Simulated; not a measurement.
nido-7,8,9,10-C4B7H11 (C4H11B7), relaxed as a singlet with RKS PBE-D4/def2-SVP, starting from the GFN2-xTB geometry. Force threshold 0.03 eV/Å.

Start:

```xyz
22

C     0.995    1.201   -0.320
C     0.782   -1.232   -0.532
B    -0.998   -0.030    1.205
B     0.460   -1.014    1.166
B     0.590    0.746    1.298
B    -1.524    0.181   -0.508
C     1.543   -0.131    0.125
B    -0.638    1.463    0.258
C    -0.284   -0.650   -1.426
B    -0.148    0.945   -1.412
B    -0.864   -1.358    0.041
H     1.695    2.026   -0.378
H     1.310   -2.123   -0.848
H    -1.753   -0.045    2.103
H     0.920   -1.784    1.921
H     1.152    1.275    2.181
H    -2.618    0.210   -0.931
H     2.608   -0.243    0.275
H    -0.994    2.561    0.473
H    -0.543   -1.214   -2.313
H    -0.299    1.618   -2.362
H    -1.391   -2.403   -0.015
```

(1) Estimate the energy that the relaxation releases and the steps that it takes.

(2) Does the start keep its bonding and symmetry?

(3) Predict the relaxed structure.

## Answers

(1) 22.0 kJ/mol, in 5 steps; 13 s on 4 threads of Intel Xeon on a shared host. No frequencies were taken in this run, so the end may be a saddle point.

(2) By distances, no bond broke or formed. The bond that changes most is B6–C9, from 1.75 to 1.71 Å (atoms count from 1). Point group Cs at the start, Cs at the end, both within 0.05 Å.

(3) 
```xyz
22

C     1.002    1.225   -0.314
C     0.789   -1.244   -0.541
B    -0.976   -0.020    1.163
B     0.483   -1.017    1.144
B     0.625    0.750    1.283
B    -1.503    0.176   -0.549
C     1.559   -0.130    0.124
B    -0.606    1.474    0.227
C    -0.302   -0.661   -1.440
B    -0.149    0.958   -1.430
B    -0.843   -1.374    0.014
H     1.689    2.080   -0.350
H     1.299   -2.176   -0.816
H    -1.741   -0.048    2.095
H     0.906   -1.796    1.959
H     1.155    1.264    2.235
H    -2.646    0.210   -0.932
H     2.630   -0.251    0.334
H    -1.007    2.582    0.485
H    -0.601   -1.232   -2.329
H    -0.358    1.671   -2.383
H    -1.405   -2.440    0.022
```
Bond lengths: 12 × B–B 1.76 to 1.80 Å; 10 × B–C 1.63 to 1.73 Å; 3 × C–C 1.51 to 1.53 Å; 7 × B–H 1.20 to 1.21 Å; 4 × C–H 1.10 Å.
